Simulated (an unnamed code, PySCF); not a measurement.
Energy difference R1 + 3 R2 → P1, each structure at its B3LYP-D3(BJ)/def2-TZVP stationary point, reached from a drawn start (curvature not checked).
R1, O3W (SMILES [O]=[W](=[O])=[O]) (charge 0, multiplicity 1, Z-matrix in Å and degrees):
```
W
O 1 1.7281
O 1 1.7281 2 107.57
O 1 1.7281 2 107.57 3 -115.62
```
P1: H6O6W (SMILES [OH][W]([OH])([OH])([OH])([OH])[OH]), charge 0, multiplicity 1.
R2: H2O (SMILES O), charge 0, multiplicity 1.

P less R. No zero-point or thermal terms; no spin–orbit coupling.

Correlated levels freeze the cores.

Codes used: the unnamed code with Gaussian orbitals; PySCF for the D3/D4 terms. No computed number here is a measurement. Elements past Kr take the def2 small-core potentials, without spin–orbit coupling.

Total energies in hartree:

```csv
structure,PBE/def2-TZVPP,B3LYP-D3(BJ)/def2-TZVPP,CCSD(T)/def2-SVP
R1,-292.799145,-292.979304,-291.585365
P1,-522.080975,-522.537091,-520.248489
R2,-76.380147,-76.467236,-76.174671
```

### Question
Work out the reaction energy at each level in kcal/mol (1 hartree = 627.50947 kcal/mol), and say how far PBE/def2-TZVPP lies from CCSD(T)/def2-SVP.

### Answer
- PBE/def2-TZVPP: (-522.080975) − (-292.799145) − 3 × (-76.380147) = -0.141389 hartree = -88.72 kcal/mol
- B3LYP-D3(BJ)/def2-TZVPP: (-522.537091) − (-292.979304) − 3 × (-76.467236) = -0.156079 hartree = -97.94 kcal/mol
- CCSD(T)/def2-SVP: (-520.248489) − (-291.585365) − 3 × (-76.174671) = -0.139111 hartree = -87.29 kcal/mol
PBE/def2-TZVPP less CCSD(T)/def2-SVP: -1.43 kcal/mol. CCSD(T)/def2-SVP is the level counted from, and no exact or measured value. Its basis is small and differs from PBE's, and the basis-set incompleteness of CCSD(T) can be larger than this difference, so the closeness doesn't show that PBE is accurate here.
